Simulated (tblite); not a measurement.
Compound: C₄H₈N₂O.
Numbering: `[H]/[N:3]=[C:2](/[CH3:1])[CH2:4][NH:5][CH:6]=[O:7]` (hydrogens: H8, H9, H10 on C1; H11 on N3; H12, H13 on C4; H14 on N5; H15 on C6)

Computed with GFN2-xTB (tblite), gas phase: nudged elastic band of 9 images (0 to 8), spring 0.2 eV/Å², climbing image at the end, force threshold 0.05 eV/Å. The top image wasn't refined or checked by frequencies; at this threshold it can lie a kcal/mol or more above the true saddle point of the method.

The band describes a rotation about C4–N5 (sp3 carbon bound to nitrogen, amide nitrogen), followed by the dihedral C2–C4–N5–C6, from the optimised start (114°) to a second optimised geometry at -112°.

Question: Give the energy profile along the converged band.

Answer: 
```tsv
image	dihedral (°)	E (kJ/mol)	C4–N5 (Å)	C2···C6 (Å)	largest true force (eV/Å)
0	114	0.00	1.445	3.48	0.01
1	131	0.79	1.445	3.59	0.02
2	148	3.17	1.446	3.67	0.03
3	166	6.50	1.447	3.73	0.03
4	-176	9.00	1.447	3.74	0.01
5	-161	8.56	1.445	3.73	0.02
6	-141	5.38	1.444	3.66	0.03
7	-113	2.27	1.444	3.48	0.02
8	-112	0.03	1.445	3.47	0.01
```

Barriers of this band. The top is image 4 at -176°: 9.0 kJ/mol in either direction, as the ends lie within 0.002 eV of each other (their dihedrals are equal and opposite within 4°). The central bond is 0.002 Å longer at the top than at the start.

Other torsions move too; by image: C1–C2–C4–N5 (165, 166, 166, 166, 166, 166, 168, 168, -167°).

Question: What rate follows at 250 K for crossing this barrier forward?

Answer: Taking the electronic barrier for the free energy of activation (no zero-point or entropy terms, transmission 1), rate = (kT/h)·exp(−ΔE/kT) ≈ 7 × 10^10 s⁻¹, whose inverse is 1 × 10^-11 s. An error of 1 kcal/mol in the barrier changes this by a factor of 7, and the method and the loose band can each miss by that much or more.

The cost below is that of the whole band run. The run took 7.5 s of wall time on an Arm Neoverse N1 with one thread, no GPU (shared host), and the process peaked at 0.19 GiB of memory.
